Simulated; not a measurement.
A set of 12 reactions (group exchange), with CCSD(T)/CBS values in kJ/mol:

```json
{"reaction": "`[NH2][AlH][Cl]` + `CCCC(C)(C)C` → `CC(C)(C)[CH2][AlH][Cl]` + `CCN`", "ΔE": "140.2"}
{"reaction": "`F[SiH2]F` + `[OH][GaH2]` → `[OH][GaH][SiH2]F` + H–F", "ΔE": "142.8"}
{"reaction": "`CCB(O)OC` + `CCC` → `COB(O)C(C)C` + `CC`", "ΔE": "5.5"}
{"reaction": "`CNB(F)F` + `[SnH4]` → `F[B](F)[SnH3]` + CH₃NH₂", "ΔE": "129.6"}
{"reaction": "`O[Si](F)(F)[SiH3]` + BH₃ → `B[Si](O)(F)[SiH3]` + H–F", "ΔE": "185.8"}
{"reaction": "`C#[C][SnH2][Cl]` + CH₄ → `C#[C][SnH2][CH3]` + HCl", "ΔE": "106.8"}
{"reaction": "`OB[NH][GaH2]` + CH₃SH → `S[CH2][GaH2]` + `NBO`", "ΔE": "36.5"}
{"reaction": "`C[Se]B(O)O` + `CCC` → `CC(C)B(O)O` + `C[SeH]`", "ΔE": "59.2"}
{"reaction": "`F[B]([AlH2])[SiH3]` + `C[SiH3]` → `C[SiH2][B]([AlH2])[SiH3]` + H–F", "ΔE": "103.8"}
{"reaction": "`FC[Se][SiH3]` + `[Cl][GaH2]` → `[SiH3][Se][GaH][Cl]` + `CF`", "ΔE": "-162.2"}
{"reaction": "`CO[Si](N)(O)[SiH3]` + CH₄ → `C[Si](N)(O)[SiH3]` + CH₃OH", "ΔE": "119.7"}
{"reaction": "`CC(F)[SiH3]` + `OC[CH2][InH2]` → `CC(F)[SiH2][CH2][InH2]` + CH₃OH", "ΔE": "-60.8"}
```

Isolated molecules relaxed with PBE0-D4/def2-TZVP; ΔE leaves out vibrations. CBS: MP2 limit from def2 TZ/QZ plus the TZ coupled-cluster correction, frozen cores. This one scheme is used for every species. Functionals use def2-TZVPP. B3LYP here is the variant with VWN-RPA as its local correlation; programs differ in this. def2 core potentials past Kr. For Ga, In, Se, Sn outer-core shells are correlated without core-valence functions, which leaves a few kJ/mol of doubt a bond. Scalar relativity is left out up to krypton. Each species was taken in one conformer, which may not be the lowest. Close contacts that the SMILES don't draw, and that count in the energies: Ga···O 2.21 Å in `OB[NH][GaH2]`; Ga···S 2.62 Å in `S[CH2][GaH2]`; In···O 2.48 Å in `OC[CH2][InH2]`; In···F 2.49 Å in `CC(F)[SiH2][CH2][InH2]`.

Question: Give the mean, mean absolute and largest difference (level minus CCSD(T)/CBS, kJ/mol) for: PBE-D4, r2SCAN-D4, B3LYP-D4, ωB97M-V, B2PLYP, PBE, PBE0, HF/def2-TZVPP, SCS-MP2/def2-TZVPP, CCSD(T)/def2-TZVPP, HF/def2-QZVPP, SCS-MP2/def2-QZVPP, HF/CBS(def2), MP2/CBS(def2). (Best estimate.)

Answer: the program gave:
| level | mean | mean absolute | largest |
| --- | --- | --- | --- |
| PBE-D4 | -5.5 | 8.8 | -21.9 |
| r2SCAN-D4 | 2.6 | 3.9 | 8.4 |
| B3LYP-D4 | 3.0 | 4.2 | 13.9 |
| ωB97M-V | 3.4 | 5.2 | 14.3 |
| B2PLYP | 6.2 | 6.3 | 21.6 |
| PBE | -3.2 | 10.2 | -19.0 |
| PBE0 | -1.0 | 6.7 | -11.2 |
| HF/def2-TZVPP | 16.1 | 16.7 | 38.7 |
| SCS-MP2/def2-TZVPP | 5.7 | 5.8 | 13.8 |
| CCSD(T)/def2-TZVPP | 1.7 | 3.2 | 6.1 |
| HF/def2-QZVPP | 16.8 | 17.1 | 39.3 |
| SCS-MP2/def2-QZVPP | 5.1 | 5.1 | 13.2 |
| HF/CBS(def2) | 16.9 | 17.2 | 39.4 |
| MP2/CBS(def2) | 1.1 | 3.2 | 6.0 |

The largest T1 diagnostic in the set is 0.015, for `[OH][GaH2]` (customary mark 0.02).

CCSD(T)/CBS is a level of theory with its own doubt, and the functionals carry their triple-zeta basis error, so these figures describe this set and don't rank the functionals.

Wall-clock times of runs on species here (2 to 23 atoms): PBE0-D4/def2-TZVPP single point (43 runs), 0.15 to 14 s each on 2 to 4 threads, plus one NVIDIA H100 GPU for 8 of the runs; B3LYP-D4/def2-TZVPP single point (43 runs), 0.25 to 21 s each on 2 to 4 threads, plus one NVIDIA H100 GPU for 8 of the runs; B97M-V/def2-TZVPP single point (35 runs), 0.45 to 15 s each on 2 to 4 threads, plus one NVIDIA H100 GPU for 4 of the runs; CCSD(T)/def2-QZVPP single point (15 runs), 0.75 s to 4.8 min each on 2 to 4 threads, plus one NVIDIA H100 GPU for 5 of the runs; MP2/def2-QZVPP single point (27 runs), 3.5 to 43 s each on 2 to 4 threads, plus one NVIDIA H100 GPU for 10 of the runs; PBE0-D4/def2-TZVP vibrational analysis (31 runs), 1.2 s to 3.2 min each on 2 to 4 threads, plus one NVIDIA H100 GPU for 3 of the runs. They ran on various AMD EPYC, Arm Neoverse and Intel Xeon processors (where recorded). Some hosts and some GPUs were shared, so the times are rough. The program was a development build.
